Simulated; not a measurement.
tungsten atom (W), quintet (core potentials on W).

The input:
Input:
```yaml
crystal:
  periodic: [false, false, false]
  atoms:
    - {symbol: W, position_ang: [0.00000000, 0.00000000, 0.00000000]}
basis:
  gaussian:
    orbitals: def2-SVPD
hamiltonian:
  xc: cam_b3lyp
magnetization: {spin_polarized: true, initial_magnetization: 4}
accuracy: high
```

Estimate the <S^2> that the program with CAM-B3LYP/def2-SVPD returns for this input.

6.096

Predict the number of basis functions from CAM-B3LYP/def2-SVPD.

35

Give the total energy at the level CAM-B3LYP/def2-SVPD.

-66.8625 Eh
